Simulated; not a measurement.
trans-V(NH3)2(acac)2 (C₁₀H₂₀N₂O₄V). Charge 0, multiplicity 4. Geometry PBE-D4/def2-SVP.

```xyz
37

C    -0.3967   -2.5912   -1.4309
C     0.1399   -3.6116   -2.4147
C    -1.6346   -2.8310   -0.7816
C    -2.2575   -1.9513    0.1401
C    -3.5984   -2.3256    0.7391
C     0.3956    2.5928    1.4297
C    -0.1372    3.6108    2.4182
C     1.6339    2.8318    0.7808
C     2.2562    1.9516   -0.1409
C     3.5981    2.3243   -0.7388
N    -0.9872    1.0875   -1.6163
N     0.9851   -1.0856    1.6127
O     0.3389   -1.5507   -1.2548
O    -1.7724   -0.8245    0.5274
O    -0.3416    1.5537    1.2524
O     1.7696    0.8260   -0.5293
V    -0.0016    0.0013   -0.0012
H    -0.7169    2.0795   -1.6590
H    -2.0092    1.0491   -1.5058
H    -0.7570    0.6640   -2.5251
H     0.6930   -2.0705    1.6733
H     0.7806   -0.6453    2.5197
H     2.0057   -1.0723    1.4842
H    -0.5338   -4.4782   -2.5512
H     0.3119   -3.1276   -3.3990
H     1.1320   -3.9756   -2.0732
H    -2.1614   -3.7647   -1.0252
H    -3.9813   -3.2964    0.3724
H    -4.3435   -1.5340    0.5130
H    -3.5164   -2.3637    1.8459
H     0.5212    4.4925    2.5299
H    -1.1459    3.9488    2.1000
H    -0.2720    3.1331    3.4116
H     2.1616    3.7647    1.0251
H     3.9793    3.2972   -0.3761
H     3.5188    2.3563   -1.8460
H     4.3435    1.5347   -0.5065
```

Single mean-field runs in def2-TZVP are fitted with def2-universal-jkfit. At HF/STO-3G the charge 0 quartet is spin-contaminated (final ⟨S²⟩ up to 4.05, 3.75 for a pure state).

**Question.** Estimate the α-spin orbital energies around the gap (eV) with HF/STO-3G, PBE-D4/def2-SVP, PBE-D4/def2-TZVP, r2SCAN-D4/def2-TZVP, PBE0-D4/def2-TZVP.

**Answer.** 
```
orbital  HF/STO-3G  PBE-D4/def2-SVP  PBE-D4/def2-TZVP  r2SCAN-D4/def2-TZVP  PBE0-D4/def2-TZVP
 HOMO−5      -7.28            -5.03             -5.28                -5.54              -6.77
 HOMO−4      -6.59            -4.92             -5.16                -5.35              -6.27
 HOMO−3      -6.15            -4.78             -5.01                -5.18              -6.04
 HOMO−2      -5.37            -2.57             -2.84                -2.93              -3.85
 HOMO−1      -4.30            -1.98             -2.25                -2.56              -3.81
   HOMO      -1.28            -1.81             -2.06                -2.41              -3.71
   LUMO       5.52            -1.39             -1.63                -1.56              -0.84
 LUMO+1       9.28            -0.81             -1.06                -1.04              -0.30
 LUMO+2      10.16            -0.34             -0.65                -0.02               0.19
 LUMO+3      11.31             0.63              0.08                 0.77               1.03
 LUMO+4      11.68             0.67              0.32                 0.97               1.59
 LUMO+5      13.06             1.19              0.80                 1.55               1.83
 β HOMO      -4.59            -4.75             -4.97                -5.18              -6.03
 β LUMO       5.47            -1.59             -1.87                -1.57              -0.87
```

Cost: 5 timed runs behind this (inputs of 37 atoms) took 6 to 11 s of wall time each (median 9.5 s), on one NVIDIA H100 GPU, with 2 threads of AMD EPYC 7R13. Among them: PBE0-D4/def2-TZVP single point, 6 s; PBE-D4/def2-SVP single point, 9.5 s; PBE-D4/def2-TZVP single point, 9.5 s; r2SCAN-D4/def2-TZVP single point, 11 s. Launch command: `dft run in.yaml --threads 2 --pin off --events-out ev --progress --plain --max-ram 32768MiB --backend cuda --devices 0, --max-vram 18GiB`. Each time covers all that its run computed. The hosts and some GPUs were shared, so the times are rough. The program was a development build.
